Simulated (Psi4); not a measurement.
calcium atom (Ca), singlet.

Here is a job for Psi4.
```
memory 2 GB

molecule mol {
0 1
Ca    0.000000    0.000000    0.000000
}

set {
  basis sto-3g
  reference rks
  scf_type pk
  puream true
  d_convergence 1e-8
  dft_radial_points 99
  dft_spherical_points 590
}

energy('revpbe')
print_variables()
```

Q: Predict the total energy from REVPBE/STO-3G (Psi4).

A: -18248.2632 eV

Q: What number of basis functions does REVPBE/STO-3G give?

A: 13
